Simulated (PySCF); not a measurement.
Isomers of C6H5F5O, one GFN2-xTB conformer each. Single-point energies are computed at PBE0/pcSseg-1 (PySCF, gas phase, no added dispersion term), electronic only.

```json
{"SMILES": "C=C(O/C=C\\C(F)(F)F)C(F)F", "GFN2-xTB relative energy (kJ/mol)": "109.5"}
{"SMILES": "O=C(F)[C@]1(F)C[C@@H](C(F)(F)F)C1", "GFN2-xTB relative energy (kJ/mol)": "0.0"}
{"SMILES": "C=C[C@@](F)(CC(F)(F)F)C(=O)F", "GFN2-xTB relative energy (kJ/mol)": "73.8"}
```

Conformers: `[CH2:1]=[C:2]([O:3]/[CH:4]=[CH:5]\[C:6]([F:7])([F:8])[F:9])[CH:10]([F:11])[F:12]` with C1–C2–O3–C4 -20°, C2–O3–C4–C5 170°, C1–C2–C10–F11 -37°; `[O:1]=[C:2]([F:3])[C@:4]1([F:5])[CH2:6][C@@H:7]([C:8]([F:9])([F:10])[F:11])[CH2:12]1` with O1–C2–C4–F5 0°, C2–C4–C6–C7 -106°, C4–C6–C7–C8 -130°, C6–C7–C12–C4 11°, C2–C4–C12–C7 106°; `[CH2:1]=[CH:2][C@@:3]([F:4])([CH2:5][C:6]([F:7])([F:8])[F:9])[C:10](=[O:11])[F:12]` with C1–C2–C3–F4 0°, C2–C3–C5–C6 -47°, C2–C3–C10–O11 108°.

**Question.** What does PBE0/pcSseg-1 give for the same structures?

**Answer.** 
| SMILES | PBE0/pcSseg-1 E (Eh) | PBE0/pcSseg-1 (kJ/mol) | GFN2-xTB (kJ/mol) | point group |
| --- | --- | --- | --- | --- |
| O=C(F)[C@]1(F)C[C@@H](C(F)(F)F)C1 | -805.20617 | 0.0 | 0.0 | Cs |
| C=C[C@@](F)(CC(F)(F)F)C(=O)F | -805.19235 | 36.3 | 73.8 | C1 |
| C=C(O/C=C\C(F)(F)F)C(F)F | -805.14677 | 156.0 | 109.5 | C1 |

Both levels put the same isomer lowest; measured from each level's own lowest isomer, the values differ by up to 46.5 kJ/mol (C=C(O/C=C\C(F)(F)F)C(F)F: 109.5 against 156.0). As drawn, the lowest has a four-membered ring and a C=O bond, which the highest lacks; the highest has a C=C bond outside aromatic rings, which the lowest lacks.

**Question.** Which frontier levels, dipoles and rotational constants go with these structures?

**Answer.** 
```
                           SMILES  HOMO (eV, PBE0/pcSseg-1)  LUMO (eV)  dipole (D)       A, B, C (MHz)
O=C(F)[C@]1(F)C[C@@H](C(F)(F)F)C1                     -9.38      -1.10        1.41  1999, 516.1, 474.9
     C=C[C@@](F)(CC(F)(F)F)C(=O)F                     -8.48      -1.37        1.50  1458, 648.0, 592.1
         C=C(O/C=C\C(F)(F)F)C(F)F                     -7.60      -1.32        3.31  1980, 409.4, 387.1
```

Timing: 3 timed runs behind this (PBE0/pcSseg-1 NMR shielding; inputs of 17 atoms) needed 62 s to 2.1 min of wall time each, on one thread of Arm Neoverse V1 (where recorded). Some hosts were shared with other jobs, which can slow a run.
